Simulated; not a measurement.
All-electron atom: Cm X in [Hg] 5f5 6p2.

All-electron calculation, scalar-relativistic Kohn-Sham, r2SCAN, spin-polarised, spherical densities, finite nucleus; open shells are filled with parallel spins first (spin-orbit coupling, left out, can overturn this in heavy ions); meta-GGA in the generalised Kohn-Sham scheme; Fermi nuclear charge, rms radius 5.8153 fm. Program: a radial shooting solver on a logarithmic mesh with Libxc functionals.

Energy parts (eV):
| part | energy |
|---|---|
| total | -848529.74 |
| kinetic | 1015557.13 |
| electron-nucleus | -2152591.63 |
| Hartree | 302265.48 |
| exchange-correlation | -13760.72 |

Orbitals (lengths in bohr, moments of r in powers of bohr; r(max) is where P^2 peaks):
| orbital | occ. | eigenvalue (eV) | <r^4> | r(max) | <r^2> |
|---|---|---|---|---|---|
| 1s up | 1 | -128973.6 | 1.558e-07 | 0.007508 | 0.0002317 |
| 1s down | 1 | -128973.4 | 1.558e-07 | 0.007508 | 0.0002317 |
| 2s up | 1 | -24662.79 | 0.00002087 | 0.04517 | 0.003440 |
| 2s down | 1 | -24662.76 | 0.00002087 | 0.04517 | 0.003440 |
| 2p up | 3 | -20202.44 | 0.00001987 | 0.03908 | 0.003149 |
| 2p down | 3 | -20202.33 | 0.00001987 | 0.03908 | 0.003149 |
| 3s up | 1 | -6427.729 | 0.0007329 | 0.1282 | 0.02202 |
| 3s down | 1 | -6426.564 | 0.0007327 | 0.1281 | 0.02202 |
| 3p up | 3 | -5198.023 | 0.0009045 | 0.1320 | 0.02403 |
| 3p down | 3 | -5196.785 | 0.0009042 | 0.1320 | 0.02403 |
| 3d up | 5 | -4195.411 | 0.0007041 | 0.1083 | 0.02011 |
| 3d down | 5 | -4194.442 | 0.0007038 | 0.1082 | 0.02011 |
| 4s up | 1 | -1785.114 | 0.01444 | 0.2848 | 0.1006 |
| 4s down | 1 | -1784.450 | 0.01445 | 0.2849 | 0.1007 |
| 4p up | 3 | -1382.604 | 0.02045 | 0.3062 | 0.1186 |
| 4p down | 3 | -1382.130 | 0.02044 | 0.3062 | 0.1186 |
| 4d up | 5 | -999.1816 | 0.02543 | 0.3089 | 0.1288 |
| 4d down | 5 | -998.5972 | 0.02538 | 0.3090 | 0.1288 |
| 4f up | 7 | -602.6795 | 0.02738 | 0.2666 | 0.1249 |
| 4f down | 7 | -601.5919 | 0.02724 | 0.2668 | 0.1247 |
| 5s up | 1 | -506.9016 | 0.2485 | 0.5867 | 0.4222 |
| 5s down | 1 | -503.3991 | 0.2454 | 0.5852 | 0.4196 |
| 5p up | 3 | -380.2549 | 0.4062 | 0.6525 | 0.5357 |
| 5p down | 3 | -375.7413 | 0.3995 | 0.6506 | 0.5315 |
| 5d up | 5 | -250.8485 | 0.7552 | 0.7288 | 0.7154 |
| 5d down | 5 | -245.3242 | 0.7362 | 0.7262 | 0.7066 |
| 5f up | 5 | -128.9007 | 2.450 | 0.8811 | 1.232 |
| 5f down | 0 | -122.0815 | 2.390 | 0.8722 | 1.212 |
| 6s up | 1 | -175.5395 | 4.153 | 1.197 | 1.744 |
| 6s down | 1 | -167.9509 | 4.194 | 1.193 | 1.747 |
| 6p up | 2 | -138.2064 | 7.299 | 1.376 | 2.311 |
| 6p down | 0 | -130.7376 | 7.507 | 1.380 | 2.340 |
| 6d up | 0 | -98.5045 | 15.89 | 1.654 | 3.386 |
| 6d down | 0 | -91.5709 | 15.93 | 1.661 | 3.396 |
| 7s up | 0 | -84.0747 | 44.89 | 2.278 | 5.803 |
| 7s down | 0 | -77.4512 | 42.92 | 2.243 | 5.626 |

The highest occupied level is 5f up at -128.90 eV. The configuration is held as typed, so some empty levels lie below it. For comparison, the ionisation energy in NIST's Atomic Spectra Database is 144 eV (theoretical). In exact Kohn-Sham theory the highest level is minus the ionisation energy, but local and semilocal functionals leave it too shallow, through self-interaction and a potential that decays too fast; potentials with the right tail come closer. Summed over all electrons, <r^2> = 29.79 bohr^2, which gives a Langevin (diamagnetic) susceptibility term of -23.6 x 10^-6 cm^3/mol. The density falls to 0.001 e/bohr^3 at r = 2.71 bohr. The spin density at the nucleus is -126.0 e/bohr^3 (1s -8.4, 2s 2.2, 3s -28.8, 4s 49.3, 5s -116.9, 6s -23.4). Spin moment in Bohr magnetons: 7. The electron density at the nucleus is 9.648e+06 e/bohr^3 (large components only).

Timing: the calculation behind this took 0.29 s on one thread (processor not recorded).
